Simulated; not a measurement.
The numbers below are computed, except where a source is named.
Species: Cd IV. Configuration: [Kr] 4d8 5p1 (not the ground configuration). Code: a radial shooting solver on a logarithmic mesh with Libxc functionals. Model: scalar-relativistic Kohn-Sham, r2SCAN, spin-polarised, spherical densities, finite nucleus; open shells are filled with parallel spins first (spin-orbit coupling, left out, can overturn this in heavy ions); meta-GGA in the generalised Kohn-Sham scheme; Fermi nuclear charge, rms radius 4.6087 fm.

Normalised radial functions P(r) = r R(r), r in bohr:

```
   r/bohr * 4d up (the largest magnitude, 0.986, reaches the edge; | marks zero)
 0.002137                             *
 0.002851                             *
 0.003772                             *
 0.005031                             *
  0.00671                             *
 0.008878                             *
  0.01184                             *
  0.01579                             *
   0.0209                             *
  0.02787                             *
  0.03717                             |*
  0.04919                             | *
   0.0656                             |  *
   0.0875                             |     *
   0.1158                             |        *
   0.1544                             |           *
   0.2059                             |             *
   0.2725                             |            *
   0.3634                             |    *
   0.4809                      *      |
   0.6414          *                  |
   0.8554  *                          |
    1.132   *                         |
     1.51          *                  |
    2.013                  *          |
    2.664                         *   |
    3.553                            *|
    4.739                             *
     6.27                             *
    8.363                             *
```

4d up: eigenvalue -53.291 eV, 1 radial node at r = 0.415 bohr, <r> = 1.16 bohr, 90 % of the charge inside 1.78 bohr.

Time and hardware: the run behind this took 0.27 s of wall time on one thread (processor not recorded).
